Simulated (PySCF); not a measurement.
# How methods differ on the ionisation energy of Ac⁷⁶⁺

Ac⁷⁶⁺ [Ne] 3s2 3p1 (2P) → Ac⁷⁷⁺ [Ne] 3s2 (1S), as a difference of total energies. All numbers are calculated (PySCF 2.14, the spin-free X2C one-electron Hamiltonian (Gaussian nucleus), in an uncontracted even-tempered set (17 s from 25 bohr⁻², ratio 2.5; 12 p from 33 bohr⁻², ratio 2.5; 4 d from 120 bohr⁻², ratio 2.7; 4 f from 190 bohr⁻², ratio 2.7)). Correlated levels: outer shells: 1s2 frozen; virtual orbitals above 40 to 60 times the deepest correlated orbital energy dropped. The calculations carry no spin-orbit coupling.

```csv
method,ionisation energy (eV)
UHF,10039.8
MP2 (outer shells),10040.7
SCS-MP2 (outer shells),10040.6
CCSD (outer shells),10040.7
CCSD(T) (outer shells),10040.7
```

A first-order spin-orbit estimate (lowest level to lowest level, LS coupling) adds 530.8 eV.

Breit and QED terms and the two-electron picture change are absent.

First order in ζ underestimates the shift of j = l − 1/2 levels at high Z.

For comparison: 10660 ± 110 eV (theoretical estimate listed by NIST; NIST Atomic Spectra Database, ionization energies).
